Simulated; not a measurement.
Values are calculated unless marked as measured or tabulated.
Ho, 67 electrons, occupied as [Xe] 4f11.5 6s1.5 (fractional occupations, a model configuration).

Level of theory: scalar-relativistic Kohn-Sham, PBE, spin-unpolarised, spherical densities, point nucleus (a radial shooting solver on a logarithmic mesh with Libxc functionals).

Energy parts (eV):
| part | energy |
|---|---|
| total | -343307.36 |
| kinetic | 371324.86 |
| electron-nucleus | -841575.53 |
| Hartree | 134301.42 |
| exchange-correlation | -7358.12 |

Orbitals (lengths in bohr, moments of r in powers of bohr):
| orbital | occ. | eigenvalue (eV) | <r^2> |
|---|---|---|---|
| 1s | 2 | -55498.00 | 0.0005880 |
| 2s | 2 | -9280.165 | 0.009167 |
| 2p | 6 | -8220.325 | 0.007440 |
| 3s | 2 | -2069.981 | 0.06036 |
| 3p | 6 | -1746.168 | 0.06070 |
| 3d | 10 | -1335.635 | 0.05071 |
| 4s | 2 | -406.1875 | 0.3040 |
| 4p | 6 | -299.6883 | 0.3446 |
| 4d | 10 | -155.9131 | 0.4140 |
| 5s | 2 | -48.1099 | 1.862 |
| 5p | 6 | -23.9292 | 2.716 |
| 6s | 1.5 | -3.3249 | 20.81 |
| 4f | 11.5 | -0.2631 | 1.329 |

The highest occupied level is 4f at -0.263 eV. Summed over all electrons, <r^2> = 74.39 bohr^2, which gives a Langevin (diamagnetic) susceptibility term of -58.9 x 10^-6 cm^3/mol.

Run time: the calculation behind this took 0.88 s of wall time on one thread (processor not recorded).
